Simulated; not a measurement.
Species: the seaborgium ion Sg2.75+. Configuration: [Rn] 5f14 6d1.75 7s1.5 (fractional occupations, a model configuration). Method: scalar-relativistic Kohn-Sham, LDA (Slater exchange, Perdew-Wang correlation), spin-unpolarised, spherical densities, point nucleus; computed with a radial shooting solver on a logarithmic mesh with Libxc functionals.

Radial electron density D(r) = 4 pi r^2 rho(r):

```
   r/bohr * D(r) (the largest magnitude, 217, reaches the edge; | marks zero)
  0.00163 |                   *
 0.002227 |                          *
 0.003018 |                                *
 0.004123 |                                     *
 0.005632 |                                        *
 0.007633 |                                       *
  0.01043 |                                    *
  0.01413 |                                  *
  0.01931 |                                       *
  0.02617 |                                                 *
  0.03575 |                                                      *
  0.04884 |                                              *
  0.06619 |                                           *
  0.09043 |                                                     *
   0.1226 |                                               *
   0.1674 |                                   *
   0.2269 |                                         *
     0.31 |                             *
   0.4235 |               *
   0.5739 |               *
   0.7841 |          *
    1.063 |     *
    1.452 |  *
    1.968 |*
    2.688 *
    3.672 *
    4.977 *
    6.799 *
```

D(r) has 5 maxima, at r = 0.00610, 0.0341, 0.0980, 0.232, 0.534 bohr, and minima at 0.0136, 0.0601, 0.169, 0.459 bohr, inside which lie 1.80, 10.57, 30.36, 63.22 electrons.

The run behind this took 0.17 s (wall time) on one thread (processor not recorded).
